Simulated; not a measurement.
Gas-phase reaction R1 + R2 → P1 + P2, each structure at its B3LYP-D3(BJ)/def2-TZVP stationary point, reached from a drawn start (curvature not checked).
R1, N2O (SMILES [N-]=[N+]=O) (charge 0, multiplicity 1):
| atom | x (Å) | y (Å) | z (Å) |
|---|---|---|---|
| N | 0.0000 | 0.0000 | -1.1415 |
| N | 0.0000 | 0.0000 | -0.0206 |
| O | 0.0000 | 0.0000 | 1.1621 |
P1: N2 (SMILES N#N), charge 0, multiplicity 1.
R2, H2 (SMILES [H][H]) (charge 0, multiplicity 1):
```xyz
2

H     -0.3720     0.0000     0.0000
H      0.3720     0.0000     0.0000
```
P2, H2O (SMILES O) (charge 0, multiplicity 1, Z-matrix in Å and degrees):
```
O
H 1 0.9627
H 1 0.9627 2 105.24
```

P less R. No zero-point or thermal terms.

Correlated levels freeze the cores.

Codes used: the program with Gaussian orbitals. Each number belongs to the level named beside it.

Total energies in hartree:

```json
[
 {"structure": "R1", "PBE/def2-TZVPP": "-184.568931", "r2SCAN/def2-TZVPP": "-184.659146", "CCSD(T)/cc-pVQZ": "-184.461447"},
 {"structure": "P1", "PBE/def2-TZVPP": "-109.451605", "r2SCAN/def2-TZVPP": "-109.512116", "CCSD(T)/cc-pVQZ": "-109.404154"},
 {"structure": "R2", "PBE/def2-TZVPP": "-1.166122", "r2SCAN/def2-TZVPP": "-1.171285", "CCSD(T)/cc-pVQZ": "-1.173794"},
 {"structure": "P2", "PBE/def2-TZVPP": "-76.380147", "r2SCAN/def2-TZVPP": "-76.423173", "CCSD(T)/cc-pVQZ": "-76.359711"}
]
```

Task: Work out the reaction energy at each level in kcal/mol (1 hartree = 627.50947 kcal/mol), and say how far PBE/def2-TZVPP lies from CCSD(T)/cc-pVQZ.

Result: 
- PBE/def2-TZVPP: (-109.451605) + (-76.380147) − (-184.568931) − (-1.166122) = -0.096699 hartree = -60.68 kcal/mol
- r2SCAN/def2-TZVPP: (-109.512116) + (-76.423173) − (-184.659146) − (-1.171285) = -0.104858 hartree = -65.80 kcal/mol
- CCSD(T)/cc-pVQZ: (-109.404154) + (-76.359711) − (-184.461447) − (-1.173794) = -0.128624 hartree = -80.71 kcal/mol
PBE/def2-TZVPP less CCSD(T)/cc-pVQZ: 20.03 kcal/mol. CCSD(T)/cc-pVQZ is the level counted from, the highest shown, and no exact or measured value.
